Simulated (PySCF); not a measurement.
C2H7N2, charge -1, multiplicity 1. Atoms are numbered in the order given.

```xyz
11

N      1.8970    -0.2903    -0.5189
C      0.7414    -0.2000     0.2808
C     -0.6302     0.0804    -0.4198
N     -1.7388     0.1448     0.5627
H      2.0725     0.6432    -0.9311
H      0.7341     0.6063     1.1275
H      0.5931    -1.1605     0.8444
H     -0.8210    -0.7335    -1.1509
H     -0.5070     1.0250    -1.0037
H     -1.3523     0.5999     1.4063
H     -2.4938     0.7560     0.2360
```
Charge -1, spin multiplicity 1.

Geometry: PBE-D3(BJ)/def2-SVPD. The multiplicity is an assumed one; no other spin state was optimised. The isomer is the one that the SMILES or the coordinates give; other isomers of the formula were not compared. One conformer was computed; it need not be the lowest.

Calculation: B3LYP/pcSseg-1 in PySCF.

GIAO shieldings, no solvent; atoms listed in one row are averaged. δ = σ(ref) − σ: ¹⁵N against NH3 (σ = 265.5 ppm); ¹³C against TMS (σ = 181.3 ppm); ¹H against TMS (σ = 31.68 ppm), references at their B3LYP-D3(BJ)/def2-TZVP geometries, non-relativistic.

Estimate the chemical shifts. (Estimate from the structure and the level; the computed values follow.)


| nucleus | atoms | count | δ (ppm) |
|---|---|---|---|
| ¹⁵N | N1 | 1 | 90.1 |
| ¹⁵N | N4 | 1 | 32.8 |
| ¹³C | C2 | 1 | 87.9 |
| ¹³C | C3 | 1 | 74.8 |
| ¹H | H6 | 1 | 5.71 |
| ¹H | H7 | 1 | 4.45 |
| ¹H | H8 | 1 | 2.35 |
| ¹H | H9 | 1 | 1.90 |
| ¹H | H10 | 1 | 1.38 |
| ¹H | H11 | 1 | -0.24 |
| ¹H | H5 | 1 | -2.09 |
